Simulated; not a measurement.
The gradient vanishes at this geometry of SnH3.

```xyz
4

Sn     0.0000     0.0000     0.0000
H      1.6824     0.0000     0.0000
H     -0.8412     1.4570     0.0000
H     -0.8412    -1.4570     0.0000
```
Charge 0, spin multiplicity 2.

Q: Minimum or saddle, according to Hartree-Fock/def2-TZVP with def2 ECPs, unrestricted?

A: First-order saddle, 863i cm⁻¹. Harmonic wavenumbers (cm⁻¹): 863i, 718, 718, 2093, 2093, 2094. The lowest imaginary mode moves mainly H2, H3, H4. Stepping along it and relaxing lowers the energy by 9.51 kcal/mol: the bonds are kept, in a shape that is pyramidal, angles summing to 329° (that point against this one: sorted bond angles differing by up to 10°), and the point group is then C3v (minimum). At the final point <S²> = 0.75. Spin–orbit coupling is left out, which matters for heavy atoms.
